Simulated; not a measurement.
Consider the germylene formation by 1,1-elimination: `[GeH3][CH]1N=CO1` → `C1=NCO1` + `[GeH2]`.

Program: an electronic-structure code. Geometries: PBE0-D4/def2-TZVP. ΔE: electronic, gas phase. CBS: MP2 limit from def2 TZ/QZ plus the TZ coupled-cluster correction, frozen cores. For Ge outer-core shells are correlated without core-valence functions, which leaves a few kJ/mol of doubt a bond. Scalar relativity is left out up to krypton.

```json
{"species": "`[GeH3][CH]1N=CO1`", "CCSD(T)/CBS(def2) energy (Eh)": "-2285.01793"}
{"species": "`C1=NCO1`", "CCSD(T)/CBS(def2) energy (Eh)": "-207.71182"}
{"species": "`[GeH2]`", "CCSD(T)/CBS(def2) energy (Eh)": "-2077.24753"}
```

Work out ΔE.

ΔE = (-207.71182) + (-2077.24753) − (-2285.01793) = 0.05858 Eh = +153.8 kJ/mol.

Largest T1 diagnostic among the species: 0.015.

In def2-TZVPP, CCSD(T) changes the Hartree–Fock value by +44.7 kJ/mol (the triples alone add +7.2 kJ/mol) and MP2 changes it by +63.0 kJ/mol. From PBE to PBE0 (25 % exact exchange), in def2-TZVPP and without D4, ΔE moves by +7.1 kJ/mol.

Wall-clock times of runs on species here: PBE0-D4/def2-TZVP vibrational analysis (2 runs), 3 to 62 s each. They ran on 2 threads of Arm Neoverse V1 (where recorded). Some shared hosts; development build.
